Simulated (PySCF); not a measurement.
C4H16Ga2N2, singlet, at a GFN2-xTB geometry (such geometries of metal compounds can be far from the true shape). Base run: DF-BLYP/def2-SV(P) run with PySCF.

Here is a job for PySCF.
```python
from pyscf import gto, scf, dft

mol = gto.M(
    atom='''
Ga    1.48602766   -0.02870464    0.00277676
Ga   -1.48602811    0.02870452   -0.00252355
N     0.02735221    1.41668289    0.00722239
H     0.04076898    2.03652069   -0.80235586
H     0.03768029    2.02679436    0.82422060
C     2.29678491   -0.04527347    1.85729481
H     2.90717867   -0.93629458    2.02914745
H     1.50838124   -0.03041697    2.61620418
H     2.94112821    0.82134301    2.03000868
C     2.28608292   -0.04324711   -1.85631290
H     2.89525504   -0.93410565   -2.03310112
H     2.92920581    0.82359563   -2.03223986
H     1.49282297   -0.02755555   -2.61019969
N    -0.02737561   -1.41668884    0.00583406
H    -0.03788947   -2.03578903   -0.80435127
H    -0.04063103   -2.02754412    0.82223400
C    -2.30342741    0.04358567    1.84909087
H    -2.94838423   -0.82318670    2.01870474
H    -2.91443469    0.93445089    2.01956597
H    -1.51774898    0.02803671    2.61080744
C    -2.27941464    0.04494146   -1.86445493
H    -2.92190140   -0.82173964   -2.04347534
H    -1.48345757    0.02993521   -2.61550753
H    -2.88795063    0.93596164   -2.04261408
''',
    basis='def2-sv(p)',
    verbose=4,
)

mf = dft.RKS(mol)
mf.xc = 'blyp'
mf = mf.density_fit(auxbasis='def2-universal-jkfit')
mf.kernel()
```

The base run was repeated with changes; each row names its change, and settings that it needs were set with it.

```json
[
 {"change": "base", "ΔE vs base (µEh)": "0.0", "SCF cycles": "10", "outcome": "converged"},
 {"change": "diis_space = 2", "ΔE vs base (µEh)": "0.0", "SCF cycles": "29", "outcome": "converged"},
 {"change": "level_shift = 0.5 (with mf.max_cycle = 100)", "ΔE vs base (µEh)": "0.0", "SCF cycles": "18", "outcome": "converged"},
 {"change": "init_guess = 1e", "ΔE vs base (µEh)": "0.0", "SCF cycles": "18", "outcome": "converged"},
 {"change": "init_guess = mod_huckel", "ΔE vs base (µEh)": "0.0", "SCF cycles": "12", "outcome": "converged"},
 {"change": "level_shift = 1.0 (with mf.max_cycle = 100)", "ΔE vs base (µEh)": "0.0", "SCF cycles": "32", "outcome": "converged"},
 {"change": "level_shift = 0.3 (with mf.max_cycle = 100)", "ΔE vs base (µEh)": "0.0", "SCF cycles": "13", "outcome": "converged"},
 {"change": "init_guess = vsap", "ΔE vs base (µEh)": "0.0", "SCF cycles": "14", "outcome": "converged"},
 {"change": "diis_space = 12", "ΔE vs base (µEh)": "0.0", "SCF cycles": "10", "outcome": "converged"},
 {"change": "conv_tol = 1e-12", "ΔE vs base (µEh)": "0.0", "SCF cycles": "17", "outcome": "converged"},
 {"change": "conv_tol = 1e-11", "ΔE vs base (µEh)": "0.0", "SCF cycles": "11", "outcome": "converged"},
 {"change": "DIIS = EDIIS", "ΔE vs base (µEh)": "-", "SCF cycles": "50", "outcome": "not converged"},
 {"change": "diis_space = 4", "ΔE vs base (µEh)": "0.0", "SCF cycles": "10", "outcome": "converged"}
]
```
